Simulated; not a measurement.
# Relative stability

The two ends of one reaction step of CH₇ClOSi, closed shell (PBE0-D4/def2-TZVP).

A:

```
11
angstrom
Si -0.9854 -0.1297 1.2810
O 0.0105 0.1576 0.0271
C 0.4550 -0.8287 -0.8821
H -2.2399 -0.7780 0.8297
H -1.2071 1.1649 1.9503
Cl -0.1244 -1.4288 2.6227
H 1.0092 2.2917 -0.9991
H 1.3454 2.7946 -1.4384
H 1.1408 -1.5271 -0.3944
H -0.3852 -1.3914 -1.3030
H 0.9810 -0.3250 -1.6938
```

B:

```csv
atom,x (Å),y (Å),z (Å)
Si1,-0.2630,0.6129,1.5627
O2,-0.4003,0.2507,-1.0118
C3,0.3031,-0.8838,-1.4824
H4,-1.0424,-0.6277,1.3797
H5,-0.9178,1.8251,1.0291
Cl6,-0.1840,0.9072,3.6219
H7,-0.0755,1.0319,-1.4665
H8,1.1514,0.4792,1.1489
H9,1.3760,-0.8158,-1.2725
H10,-0.0995,-1.7470,-0.9529
H11,0.1520,-1.0325,-2.5560
```

Program: an electronic-structure code. Basis: def2-TZVPP. Cores are frozen in the correlated methods. B3LYP uses VWN-RPA correlation.

Task: Which structure is lower at CCSD(T), and by how much? (An estimate is asked for; the value comes from the calculation.)

Result: The calculation gives: A, by 0.714 eV (electronic energy, against the other). By their contacts, A is a complex of CH₅ClOSi ([CH3][O][SiH2][Cl]) + H₂ and B is a complex of SiH₃Cl ([SiH3][Cl]) + CH₄O ([CH3][OH]).

All methods give the same order:

```json
{"method": "SPW92", "E(B) − E(A) (eV)": "0.566"}
{"method": "PBE-D4", "E(B) − E(A) (eV)": "0.650"}
{"method": "BLYP-D4", "E(B) − E(A) (eV)": "0.764"}
{"method": "r2SCAN-D4", "E(B) − E(A) (eV)": "0.736"}
{"method": "B97M-V", "E(B) − E(A) (eV)": "0.725"}
{"method": "PBE0-D4", "E(B) − E(A) (eV)": "0.644"}
{"method": "B3LYP-D4", "E(B) − E(A) (eV)": "0.745"}
{"method": "r2SCAN0-D4", "E(B) − E(A) (eV)": "0.712"}
{"method": "BHLYP-D4", "E(B) − E(A) (eV)": "0.740"}
{"method": "CAM-B3LYP-D4", "E(B) − E(A) (eV)": "0.731"}
{"method": "wB97X-V", "E(B) − E(A) (eV)": "0.694"}
{"method": "wB97M-V", "E(B) − E(A) (eV)": "0.695"}
{"method": "B2PLYP", "E(B) − E(A) (eV)": "0.747"}
{"method": "PBE-QIDH", "E(B) − E(A) (eV)": "0.692"}
{"method": "RPA on PBE", "E(B) − E(A) (eV)": "0.703"}
{"method": "HF", "E(B) − E(A) (eV)": "0.750"}
{"method": "MP2", "E(B) − E(A) (eV)": "0.786"}
{"method": "CCSD", "E(B) − E(A) (eV)": "0.701"}
{"method": "CCSD(T)", "E(B) − E(A) (eV)": "0.714"}
```

The T1 diagnostic stays at or below 0.011.

Labels in which every atom is bracketed show which atoms are joined, not bond orders.

For scale, one of the runs: CCSD(T)/def2-TZVPP, 244 basis functions, launched by `dft run in.yaml --threads 4 --pin off --events-out ev --progress --plain --max-ram 9574MiB`. Hardware: 4 CPU threads of an Intel Xeon, shared host. Wall time 2.5 min; peak host memory 4.7 GiB.
